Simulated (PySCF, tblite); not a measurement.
Isomers of C6H14OSi. Calculated harmonic vibrations of the isolated species, GFN2-xTB (tblite), most abundant isotopes, no scaling. Against measured fundamentals such values can be off by several per cent, at times by over 20. Modes of hydrogen on silicon can be 10 to 20 % off. One conformer each.

Electronic energies: PBE0/pcSseg-1 single points on the GFN2-xTB geometries (PySCF, gas phase).

| SMILES | electronic energy, lowest = 0 (kJ/mol) |
| --- | --- |
| COC[SiH2]CC1CC1 | 107.7 |
| CO[C@@H]1CC[C@@H](C)[SiH2]1 | 31.4 |
| CC(=O)[SiH2]C(C)(C)C | 0.0 |
| CC(C)OC1C[SiH2]C1 | 50.8 |

How do GFN2-xTB zero-point energies change the relative energies?

```tsv
SMILES	ZPE (kJ/mol)	of it from modes above 1550 cm⁻¹	electronic (kJ/mol)	with ZPE, lowest = 0 (kJ/mol)	lowest mode (cm⁻¹)	rings
CC(=O)[SiH2]C(C)(C)C	479.2	254.0	0.0	0.0	35	0
CO[C@@H]1CC[C@@H](C)[SiH2]1	487.5	239.5	31.4	39.8	49	1
CC(C)OC1C[SiH2]C1	483.5	242.2	50.8	55.2	32	1
COC[SiH2]CC1CC1	480.4	241.2	107.7	109.0	37	1
```

The zero-point energies span 8.3 kJ/mol, from `CC(=O)[SiH2]C(C)(C)C` to `CO[C@@H]1CC[C@@H](C)[SiH2]1`. The order is unchanged.

And how do the electronic energies of GFN2-xTB itself compare?

`CC(=O)[SiH2]C(C)(C)C` 40.6; `CO[C@@H]1CC[C@@H](C)[SiH2]1` 0.0; `CC(C)OC1C[SiH2]C1` 37.0; `COC[SiH2]CC1CC1` 95.1 kJ/mol, lowest = 0. Against the energies above, taken from the same isomer `CC(=O)[SiH2]C(C)(C)C`, the largest difference is 72.0 kJ/mol.

What do entropy and thermal enthalpy add at 298.15 K and 1 bar (rigid rotor, harmonic oscillator, one conformer each)?

| SMILES | point group | symmetry number | S (J/(mol K)) | H − H(0) (kJ/mol) | ZPE + H − H(0) − TS (kJ/mol) |
| --- | --- | --- | --- | --- | --- |
| CC(=O)[SiH2]C(C)(C)C | C1 | 1 | 445.1 | 33.85 | 380.3 |
| CO[C@@H]1CC[C@@H](C)[SiH2]1 | C1 | 1 | 405.6 | 29.06 | 395.7 |
| CC(C)OC1C[SiH2]C1 | C1 | 1 | 418.4 | 29.87 | 388.7 |
| COC[SiH2]CC1CC1 | C1 | 1 | 436.4 | 31.36 | 381.7 |

Wall time of the runs with 22 atoms in the input, where recorded: PBE0/pcSseg-1 NMR shielding in PySCF (4 runs), 43 s to 2.7 min each. They ran on one thread of Arm Neoverse N1 or Intel Xeon at 2.5 GHz (where recorded). The times give a sense of scale. Some hosts were shared with other jobs, which can slow a run.
